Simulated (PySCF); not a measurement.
## Static response to an electric field

Trimethoxymethane, C₄H₁₀O₃.
Geometry (GFN2-xTB, Å), atoms numbered from 1 in this order:
```xyz
17
C4H10O3 angstrom
C     -1.7833   -1.4442   -0.2242
O     -0.9400   -0.9049    0.7724
C      0.0206   -0.0325    0.2924
O      0.8706   -0.7059   -0.5669
C      1.8649    0.1073   -1.1548
O      0.7458    0.4858    1.3506
C     -0.0234    1.2390    2.2650
H     -2.2936   -0.6427   -0.7722
H     -1.2167   -2.0591   -0.9265
H     -2.5117   -2.0537    0.3047
H     -0.4845    0.8115   -0.2645
H      2.5443    0.5038   -0.3975
H      1.4072    0.9390   -1.7041
H      2.4055   -0.5385   -1.8426
H     -0.7740    0.6139    2.7527
H      0.6813    1.6199    3.0003
H     -0.5201    2.0733    1.7546
```

Level: B3LYP/def2-SVPD (PySCF), static field, nuclei fixed, core orbitals frozen in the response. The polarisability tensor in these axes (au):

```
x   68.42  4.38 -2.90
y    4.38 63.59  4.85
z   -2.90  4.85 67.77
```

What are the eigenvalues, a third of the trace, and Δα (Δα² = ½Σ(αi − αj)² over the three pairs)?

Principal values 57.80, 70.95 and 71.03 au; mean 66.59 au = 9.87 Å³ = 10.98 × 10⁻⁴⁰ C²·m²/J; Δα = 13.19 au (20 % of the mean).

What is the dipole moment, and where does it point?

(-0.93, 1.55, -1.02) D, 2.08 D in size, pointing from the negative to the positive side. Measured along this direction, the outermost atoms are O4, O6, O2, H14 and 5 more at the negative end and H11, H8, H17 and H13 at the positive end.

What are the principal values of the traceless quadrupole moment, Θ = ½Σq(3rr − r²1), about the centre of nuclear charge?

-4.92, 2.42, 2.50 D·Å. The values depend on the origin, since the dipole doesn't vanish. The electronic extent ⟨r²⟩ about the same centre is 874 bohr², a root-mean-square distance of 2.05 Å for the 58 electrons.

What would n − 1 = 2πNα be for an ideal gas of these molecules at 500 K and 1 atm, electronic part alone?

N = p/kT = 1.4678 × 10¹⁹ cm⁻³, so n − 1 = 2π × N × 9.87 × 10⁻²⁴ cm³ = 910 × 10⁻⁶ at long wavelengths, for an ideal gas.

Sum over states: ᾱ = Σ f/ω², ω in Eh. What share falls to these 8 lowest TDDFT singlets (eV, f)? 7.23, 0.0452; 7.44, 0.0009; 7.44, 0.0009; 7.78, 0.0010; 7.78, 0.0011; 7.96, 0.0033; 8.05, 0.0094; 8.05, 0.0094.

They add up to 0.94 au, 1.4 % of the 66.59 au; the largest single term is 0.64 au, from the state at 7.23 eV. Terms in order: 0.64, 0.01, 0.01, 0.01, 0.01, 0.04, 0.11, 0.11 au. Higher excitations give the rest. The strengths listed sum to 0.071.

Isolated species at its GFN2-xTB geometry (one conformer only).

Timing: the TDDFT B3LYP/def2-SVPD run behind this (17 atoms in its input) took 35 s of wall time on one thread (processor not recorded).
